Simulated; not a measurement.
F+, configuration 1s1 2s2 2p4 3p1 (not the ground configuration). Method: Dirac Kohn-Sham, LDA (Slater exchange, Perdew-Wang correlation), spin-unpolarised, spherical densities, finite nucleus; open shells fill j = l - 1/2 first; Fermi nuclear charge, rms radius 2.8976 fm; computed with a radial shooting solver on a logarithmic mesh with Libxc functionals.

Radial electron density D(r) = 4 pi r^2 rho(r):

```
   r/bohr * D(r) (the largest magnitude, 6.91, reaches the edge; | marks zero)
  0.01477 |   *
  0.01665 |    *
  0.01893 |      *
  0.02134 |       *
  0.02406 |         *
  0.02713 |           *
  0.03083 |             *
  0.03477 |                *
   0.0392 |                  *
   0.0442 |                      *
  0.05023 |                         *
  0.05664 |                             *
  0.06386 |                                *
    0.072 |                                   *
  0.08183 |                                      *
  0.09226 |                                         *
    0.104 |                                          *
   0.1173 |                                          *
   0.1333 |                                          *
   0.1503 |                                        *
   0.1695 |                                     *
   0.1911 |                                   *
   0.2172 |                                *
   0.2448 |                              *
   0.2761 |                              *
   0.3113 |                               *
   0.3538 |                                   *
   0.3989 |                                       *
   0.4497 |                                             *
   0.5071 |                                                  *
   0.5763 |                                                     *
   0.6498 |                                                      *
   0.7326 |                                                    *
    0.826 |                                               *
   0.9388 |                                       *
    1.059 |                              *
    1.193 |                      *
    1.346 |               *
    1.529 |         *
    1.724 |     *
    1.944 |   *
    2.192 |  *
    2.491 |  *
    2.809 |  *
    3.167 |  *
    3.571 | *
    4.059 | *
    4.576 |*
     5.16 |*
    5.818 |*
    6.612 *
    7.455 *
    8.405 *
    9.477 *
    10.77 *
```

D(r) has 3 maxima, at r = 0.115, 0.629, 2.83 bohr, and minima at 0.267, 2.70 bohr, inside which lie 1.07, 7.25 electrons.

The run behind this needed 0.06 s of wall time on one thread (processor not recorded).
